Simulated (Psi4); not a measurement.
AlCl2 (SMILES [Cl][Al][Cl]), doublet, geometry from GFN2-xTB (such geometries of metal compounds can be far from the true shape).

The Psi4 input:
```
memory 2 GB

molecule mol {
0 2
Al    0.001602    0.635423    0.023513
Cl    1.851289   -0.248593    0.017172
Cl   -1.852514   -0.237318   -0.035153
}

set {
  basis 6-311g**
  reference uks
}

energy('b97m-v')
print_variables()
```

Give the total energy at the level B97M-V/6-311G** run with Psi4 1.11.

-1162.6488 Eh

What dipole moment does B97M-V/6-311G** give?

1.06 D

Give the number of basis functions at the level B97M-V/6-311G**.

78

Estimate the <S^2> that B97M-V/6-311G** returns for this input.

0.752

Predict the nuclear repulsion energy from B97M-V/6-311G**.

155.3771 Eh

These values belong to the state on which the SCF converged, which isn't shown to be the lowest.
